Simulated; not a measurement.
Geometry (Å), basis def2-TZVPD:
```xyz
3

B      0.95831    -0.14168     0.02119
O      1.42896    -0.36712    -1.10615
Cl    -0.95431     0.21443     0.51431
```

Output of a run of the program:

```
Functional definition: wB97X
integrals: 0.05 GiB planned
638 factors; their error is unknown
integrals: 0.08 GiB planned
168 factors; integrals over basis functions are off by at most 6.6e-5 eV
mean field: 0.44 GiB planned
mean field evaluation 1: about -15240.2042 eV, gradient 5.8e1 eV
mean field evaluation 2: about -15225.3425 eV, gradient 1.1e2 eV
mean field evaluation 4: about -15246.6558 eV, gradient 1.6e0 eV
mean field evaluation 8: about -15246.6648 eV, gradient 7.5e-2 eV
mean field evaluation 16: about -15246.6859 eV, gradient 9.6e-5 eV
mean field -15246.68592106 eV, -560.3053730240 hartree, gradient 3.0e-5 eV, S^2 0.000000; 0 other end points of the search recorded, 0 dependent functions left out
reference -15246.68587480 eV, -560.3053713241 hartree; 15, 15 occupied and 108, 108 virtual orbitals, 638 factors
Total energy: -15246.68587480 eV, -560.3053713241 hartree
```

**Question.** Write an input that produces this run.

**Answer.** This is not unique; one that fits is 
Input:
```yaml
crystal:
  periodic: [false, false, false]
  atoms:
    - {symbol: B, position_ang: [0.95831041, -0.14168356, 0.02118926]}
    - {symbol: O, position_ang: [1.42895727, -0.36712114, -1.10614543]}
    - {symbol: Cl, position_ang: [-0.95430648, 0.21443452, 0.51430689]}
basis:
  gaussian:
    orbitals: def2-TZVPD
hamiltonian:
  xc: {name: wB97X}
```
